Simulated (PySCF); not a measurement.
Isomers of C6H12Si.

All values: PBE0/def2-SVPD (PySCF) at GFN2-xTB geometries, gas phase, one conformer each. Core orbitals are frozen in the response; Δα² is half the sum of the squared differences of the principal polarisabilities.

(1) Rank by HOMO–LUMO gap, lowest first.
A. `C[Si]1(C)CC=CC1`
B. `[CH2:1]1[CH2:2][CH:3]1[CH:4]1[CH2:5][SiH2:6][CH2:7]1` with C2–C3–C4–C5 88°, C1–C2–C3–C4 110°, C3–C4–C5–Si6 133°, C4–C5–Si6–C7 -9°, C5–Si6–C7–C4 9°
C. `[CH3:1][CH2:2][CH2:3][C:4]#[C:5][CH2:6][SiH3:7]` with C1–C2–C3–C4 64°

(2) Rank by HOMO energy, lowest first.
A. `C[Si]1(C)CC=CC1`
B. 1-(trimethylsilyl)propyne, `CC#C[Si](C)(C)C`
C. `[CH2:1]1[CH2:2][CH:3]1[CH:4]1[CH2:5][SiH2:6][CH2:7]1` with C2–C3–C4–C5 88°, C1–C2–C3–C4 110°, C3–C4–C5–Si6 133°, C4–C5–Si6–C7 -9°, C5–Si6–C7–C4 9°

Answers

(1) C (7.35 eV), A (7.48 eV), B (8.06 eV).

(2) C (-7.72 eV), B (-7.39 eV), A (-6.87 eV).

All values together:

```csv
SMILES,μ (D),HOMO (eV),LUMO (eV),α (Å³),Δα (Å³)
CCCC#CC[SiH3],0.26,-6.95,0.40,14.86,6.74
C1CC1C1C[SiH2]C1,0.33,-7.72,0.34,13.93,5.01
C[Si]1(C)CC=CC1,0.58,-6.87,0.60,13.84,2.23
CC#C[Si](C)(C)C,0.71,-7.39,0.57,14.82,5.60
```

Conformers: `[CH3:1][CH2:2][CH2:3][C:4]#[C:5][CH2:6][SiH3:7]` with C1–C2–C3–C4 64°; `[CH2:1]1[CH2:2][CH:3]1[CH:4]1[CH2:5][SiH2:6][CH2:7]1` with C2–C3–C4–C5 88°, C1–C2–C3–C4 110°, C3–C4–C5–Si6 133°, C4–C5–Si6–C7 -9°, C5–Si6–C7–C4 9°.

Time and hardware: 4 timed runs behind this (TDDFT PBE0/def2-SVPD; inputs of 19 atoms) needed 35 s to 2.5 min of wall time each, on one thread of various Arm Neoverse and Intel Xeon processors. The hosts were shared with other jobs.
